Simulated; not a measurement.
`B[SiH](Cl)O[SiH3]` + NH₃ → `B[SiH](N)Cl` + `O[SiH3]` at 600 K and 1 bar (ligand exchange at the Si–O bond).

Calculated with an electronic-structure code (gas phase, PBE0-D4/def2-TZVP geometries, no zero-point term in ΔE). CCSD(T)/CBS adds triple-zeta CCSD(T) − MP2 to the extrapolated MP2 energy (def2 sets, frozen cores). This one scheme is used for every species. Each species was taken in one conformer, which may not be the lowest. Close contacts that the SMILES don't draw, and that count in the energies: Cl···B 2.18 Å in `B[SiH](N)Cl`.

```
            species  CCSD(T)/CBS energy (Eh)  H − E (kJ/mol)  S (J/(mol·K))
`B[SiH](Cl)O[SiH3]`              -1141.61292           233.1          513.3
                NH₃                -56.50880           112.4          219.5
      `B[SiH](N)Cl`               -831.40661           209.0          410.4
          `O[SiH3]`               -366.69042           135.7          307.9
```

H − E and S are ideal-gas, rigid-rotor, harmonic terms from PBE0-D4/def2-TZVP, for one conformer and one mirror image of each species. 1 Eh = 2625.50 kJ/mol, R = 8.31446 J/(mol·K).

By hand: ΔE, ΔH, ΔS and ΔG.

ΔE = (-831.40661) + (-366.69042) − (-1141.61292) − (-56.50880) = 0.02469 Eh = 64.8 kJ/mol. Δ(H − E) = 209.0 + 135.7 − 233.1 − 112.4 = -0.8, so ΔH = 64.0 kJ/mol. ΔS = 410.4 + 307.9 − 513.3 − 219.5 = -14.5 J/(mol·K). ΔG = 64.0 − 600 × (-14.5)/1000 = 72.7 kJ/mol.

By hand: the equilibrium constant, and the temperature at which ΔG would vanish if ΔH and ΔS stayed fixed.

log₁₀ K = −ΔG/(RT ln 10) = -6.3. ΔH and −TΔS have one sign here, so there is no such temperature.

The number of gas molecules stays the same, so ΔS is small and ΔH decides. A doubt of 5 kJ/mol in ΔE shifts log₁₀ K by 0.4 here. Other conformers and mirror images would add mixing entropy, several J/(mol·K) or more a flexible species. Modes under 60 cm⁻¹, often nearly free rotors, make the harmonic entropy too high. These are equilibria of isolated gas molecules and say nothing of rates. Largest T1 diagnostic: 0.012 (customary marks: 0.02 for closed shells, 0.045 for open ones).

Wall times of runs on species here (4 to 11 atoms): PBE0-D4/def2-TZVP relaxation (4 runs), 2.4 s to 2.1 min each; PBE0-D4/def2-TZVP vibrational analysis (4 runs), 7.5 s to 2.5 min each. They ran on 2 to 4 threads of various AMD EPYC and Arm Neoverse processors (where recorded). Some hosts were shared, and the program was a development build.
